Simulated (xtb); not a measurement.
Intended: C5H9NO, charge +1, doublet, geometry from GFN2-xTB (a state made from the parent by changing its charge; the spin is typed, not shown lowest), atoms displaced at random by about 0.06 Å a coordinate, xtb with GFN2-xTB.

The xtb input:
```
$ xtb mol.xyz --gfn 2 --chrg 1 --uhf 1 --opt --alpb watre --json

# file mol.xyz
16

C      2.15114165    -0.14572103     0.00650791
N      0.63621728     0.15362627     0.05243547
C      0.27513460     1.20286994    -0.82668126
C     -1.40591352     0.97593999    -0.78114674
C     -1.55815633    -0.11585535     0.15425981
C     -0.23282057    -0.73479073     0.48746571
O      0.10086533    -1.62542488     1.16149667
H      2.67218942     0.73653243    -0.07959889
H      2.31367947    -0.79029862    -0.70887817
H      2.30822184    -0.66473998     0.91272752
H      0.53841082     1.24048168    -1.91006920
H      0.38761310     2.23883127    -0.27585902
H     -1.79141516     1.81151990    -0.61218062
H     -1.69148447     0.66383990    -1.91205471
H     -1.97325336     0.20122076     1.12144842
H     -2.22438976    -0.79658888    -0.20350552
```

It wrote (shortened):

```
   ID    Z sym.   atoms
    1    6 C      1, 3-6
    2    7 N      2
    3    8 O      7
    4    1 H      8-16

           -------------------------------------------------
          |                Calculation Setup                |
           -------------------------------------------------

########################################################################
[ERROR] Program stopped due to fatal error
-2- Could not setup defaults
-1- solv_model_loadInternalParam: solvent: 'watre' is not parametrized
########################################################################
```

Task: What went wrong, and how is it mended?

Result: The solvent name is misspelt. The program stops before any SCF cycle: `-1- solv_model_loadInternalParam: solvent: 'watre' is not parametrized`. Mend: a solvent from the ALPB list, or none as in the mended run.
```diff
-$ xtb mol.xyz --gfn 2 --chrg 1 --uhf 1 --opt --alpb watre --json
+$ xtb mol.xyz --gfn 2 --chrg 1 --uhf 1 --opt --json
```
The mended run converges to -21.81898 Eh.
